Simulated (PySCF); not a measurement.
C3H9OSi, charge -1, quintet, geometry from GFN2-xTB of the parent state (a state made from the parent by changing its charge; the spin is typed, not shown lowest) (a gas-phase anion, which may not be bound at this level); HF/STO-3G in PySCF.

The PySCF input:
```python
from pyscf import gto, scf

mol = gto.M(
    atom='''
C    -0.59511125    1.47704196   -0.91929580
Si    0.04681583    0.06294566    0.22966440
C     1.54044299   -0.63845232   -0.77480910
C    -1.29351204   -1.30673132   -0.01396323
O     0.34393828    0.46243812    1.68725803
H    -0.79483225    1.16009724   -1.94158935
H    -1.51677633    1.89790222   -0.52136093
H     0.13130142    2.28653779   -0.96382848
H     1.93975327   -1.52615906   -0.28750007
H     1.29532093   -0.91042244   -1.80017438
H     2.34590608    0.09273565   -0.81399341
H    -1.47838531   -1.56449408   -1.05550380
H    -2.24102937   -0.98891617    0.41748374
H    -0.99910443   -2.21917530    0.50150953
''',
    basis='sto-3g',
    charge=-1,
    spin=4,
    verbose=4,
)

mf = scf.ROHF(mol)
mf.kernel()
```

What the program printed (banner, timings and long lists left out):

```
PySCF version 2.14.0

[INPUT] verbose = 4
[INPUT] num. atoms = 14
[INPUT] num. electrons = 50
[INPUT] charge = -1
[INPUT] spin (= nelec alpha-beta = 2S) = 4
[INPUT] symmetry False subgroup None
[INPUT] Mole.unit = angstrom
[INPUT] Symbol           X                Y                Z      unit          X                Y                Z       unit  Magmom
[...]
nuclear repulsion = 239.125635461365
number of shells = 26
number of NR pGTOs = 114
number of NR cGTOs = 38
basis = sto-3g
ecp = {}

******** <class 'pyscf.scf.rohf.ROHF'> ********
method = ROHF
initial guess = minao
damping factor = 0
level_shift factor = 0
DIIS = <class 'pyscf.scf.diis.CDIIS'>
diis_start_cycle = 1
diis_space = 8
diis_damp = 0
SCF conv_tol = 1e-09
SCF conv_tol_grad = None
SCF max_cycles = 50
direct_scf = True
direct_scf_tol = 1e-13
num. doubly occ = 23  num. singly occ = 4
Set gradient conv threshold to 3.16228e-05
init E= -476.981851113724

WARN: HOMO 0.387211652575016 >= LUMO 0.387211655426345

cycle= 1 E= -475.533421370459  delta_E= 1.45  |g|= 0.592  |ddm|= 4.29
[...]
cycle= 2 E= -475.195327161501  delta_E= 0.338  |g|= 1.26  |ddm|= 3.04
[...]
cycle= 3 E= -475.916537473788  delta_E= -0.721  |g|= 0.478  |ddm|= 1.57
[...]
cycle= 4 E= -476.016185748971  delta_E= -0.0996  |g|= 0.28  |ddm|= 0.872
[...]
cycle= 5 E= -476.027947044848  delta_E= -0.0118  |g|= 0.188  |ddm|= 1.18
[...]
cycle= 6 E= -476.074947369241  delta_E= -0.047  |g|= 0.0421  |ddm|= 0.468
[...]
cycle= 7 E= -476.078117318152  delta_E= -0.00317  |g|= 0.0422  |ddm|= 0.367
[...]
cycle= 8 E= -476.079796089014  delta_E= -0.00168  |g|= 0.0148  |ddm|= 0.123
[...]
cycle= 9 E= -476.078877546958  delta_E= 0.000919  |g|= 0.0295  |ddm|= 0.193
[...]
cycle= 10 E= -476.079057626484  delta_E= -0.00018  |g|= 0.0243  |ddm|= 0.192
[...]
cycle= 11 E= -476.080408806366  delta_E= -0.00135  |g|= 0.00608  |ddm|= 0.0797
[...]
cycle= 12 E= -476.080488002698  delta_E= -7.92e-05  |g|= 0.00464  |ddm|= 0.0326
[...]
cycle= 13 E= -476.080543207846  delta_E= -5.52e-05  |g|= 0.00229  |ddm|= 0.0222
[...]
cycle= 14 E= -476.080560829777  delta_E= -1.76e-05  |g|= 0.00222  |ddm|= 0.0265
[...]
cycle= 15 E= -476.080573462687  delta_E= -1.26e-05  |g|= 0.0016  |ddm|= 0.0119
[...]
cycle= 16 E= -476.080597066452  delta_E= -2.36e-05  |g|= 0.00253  |ddm|= 0.0496
[...]
cycle= 17 E= -476.08064657411  delta_E= -4.95e-05  |g|= 0.00193  |ddm|= 0.0626
[...]
cycle= 18 E= -476.080637308653  delta_E= 9.27e-06  |g|= 0.00184  |ddm|= 0.0152
[...]
cycle= 19 E= -476.080653022249  delta_E= -1.57e-05  |g|= 0.00158  |ddm|= 0.0209
[...]
cycle= 20 E= -476.080632555988  delta_E= 2.05e-05  |g|= 0.00163  |ddm|= 0.0306
[...]
cycle= 21 E= -476.080630429444  delta_E= 2.13e-06  |g|= 0.00157  |ddm|= 0.00425
[...]
cycle= 22 E= -476.080702847189  delta_E= -7.24e-05  |g|= 0.00143  |ddm|= 0.111
[...]
cycle= 23 E= -476.080846293154  delta_E= -0.000143  |g|= 0.00218  |ddm|= 0.295
[...]
cycle= 24 E= -476.080791930395  delta_E= 5.44e-05  |g|= 0.00123  |ddm|= 0.137
[...]
cycle= 25 E= -476.080855149045  delta_E= -6.32e-05  |g|= 0.00132  |ddm|= 0.154
[...]
cycle= 26 E= -476.080891474177  delta_E= -3.63e-05  |g|= 0.00228  |ddm|= 0.177
[...]
cycle= 27 E= -476.080882074867  delta_E= 9.4e-06  |g|= 0.000905  |ddm|= 0.0903
[...]
cycle= 28 E= -476.080897505121  delta_E= -1.54e-05  |g|= 0.00129  |ddm|= 0.0944
[...]
cycle= 29 E= -476.080901091473  delta_E= -3.59e-06  |g|= 0.000817  |ddm|= 0.017
[...]
cycle= 30 E= -476.080905357008  delta_E= -4.27e-06  |g|= 0.001  |ddm|= 0.0734
[...]
cycle= 31 E= -476.080905861342  delta_E= -5.04e-07  |g|= 0.000222  |ddm|= 0.0401
[...]
cycle= 32 E= -476.080906931619  delta_E= -1.07e-06  |g|= 0.000213  |ddm|= 0.0183
[...]
cycle= 33 E= -476.080907612615  delta_E= -6.81e-07  |g|= 0.000135  |ddm|= 0.0182
[...]
cycle= 34 E= -476.080907702981  delta_E= -9.04e-08  |g|= 0.000103  |ddm|= 0.00221
[...]
cycle= 35 E= -476.080907840525  delta_E= -1.38e-07  |g|= 8.07e-05  |ddm|= 0.00759
[...]
cycle= 36 E= -476.080907884054  delta_E= -4.35e-08  |g|= 6.43e-05  |ddm|= 0.00353
[...]
cycle= 37 E= -476.080907908106  delta_E= -2.41e-08  |g|= 3.57e-05  |ddm|= 0.00227
[...]
cycle= 38 E= -476.080907914372  delta_E= -6.27e-09  |g|= 1.88e-05  |ddm|= 0.00106
[...]
cycle= 39 E= -476.080907915759  delta_E= -1.39e-09  |g|= 1.09e-05  |ddm|= 0.000676
[...]
cycle= 40 E= -476.080907915985  delta_E= -2.25e-10  |g|= 1.03e-05  |ddm|= 0.000143
[...]
Extra cycle  E= -476.080907914522  delta_E= 1.46e-09  |g|= 2.86e-05  |ddm|= 0.000139
converged SCF energy = -476.080907914522
```
